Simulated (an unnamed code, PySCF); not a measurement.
Positional isomers: quinoline silyl+mercapto. Isolated molecules, 0 K electronic values unless said otherwise. One relaxed conformer stands for each flexible species; it need not be the lowest. Strings in code marks are SMILES.

Quantity: electronic energy of isomers of C9H9NSSi relative to `[SiH3]c1cc2ccccc2nc1S` (N–C–S–H torsion 0°), in kcal/mol. The restricted reference of `[SiH3]c1cc(S)c2ncccc2c1`, `[SiH3]c1cc2ccccc2nc1S`, `[SiH3]c1cc2ncccc2cc1S` and `[SiH3]c1ccc(S)c2ncccc12` is unstable towards unrestricted orbitals.

Level 1: B3LYP/6-311+G** // PBE-D3(BJ)/def2-SVP (PySCF)
Level 2: BP86/6-31G* // PBE-D3(BJ)/def2-SVP (PySCF)
Level 3: M06-2X/6-31G* // PBE-D3(BJ)/def2-SVP (PySCF)
Level 4: HF/cc-pVDZ // PBE-D3(BJ)/def2-SVP (unnamed code)

```
species                                           level 1  level 2  level 3  level 4
------------------------------------------------  -------  -------  -------  -------
`[SiH3]c1cc(S)c2ncccc2c1` (C–C–S–H torsion 180°)     1.83     0.28     2.48     4.65
`[SiH3]c1cc2ncccc2cc1S` (C–C–S–H torsion 179°)       5.02     4.71     4.44     5.45
`[SiH3]c1ccc(S)c2ncccc12` (C–C–S–H torsion 180°)     2.25        …        …        …
```

Problem. Complete the blanks.

Solution. 
- `[SiH3]c1ccc(S)c2ncccc12` (C–C–S–H torsion 180°), level 2: 0.13
- `[SiH3]c1ccc(S)c2ncccc12` (C–C–S–H torsion 180°), level 3: 2.04
- `[SiH3]c1ccc(S)c2ncccc12` (C–C–S–H torsion 180°), level 4: 5.73
